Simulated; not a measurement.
Cartesian coordinates in Å:
```
N -1.4285 -0.6142 1.1571
C -0.1366 -0.6069 0.8812
B 0.4979 -0.8763 -0.4617
Si 0.7128 1.1217 -0.8994
H -2.0850 -0.8938 0.4455
H -1.8029 -0.2649 2.0226
H 1.6596 -1.2021 -0.4180
H 0.4703 -0.2948 1.7328
H -0.2207 -1.3221 -1.3261
H 1.4198 1.2302 -2.2057
H -0.5971 1.8303 -1.0289
H 1.5103 1.8930 0.1007
```

The species carries charge 0 and has multiplicity 1. The bonds changed during the relaxation, so this is another structure than the one it started from.

Task: List the PBE/def2-TZVPP orbital energies in eV. (Estimate.)

Result: Computed: Occupied: -1779.02, -382.24, -270.57, -174.98, -136.77, -93.50, -93.49, -93.48, -24.12, -17.09, -14.57, -13.55, -12.06, -10.78, -9.62, -8.31, -8.06, -7.53, -7.10, -5.95. Lowest empty: -2.13, -0.41, 0.60, 0.79, 0.97, 1.15, 1.57, 1.96.
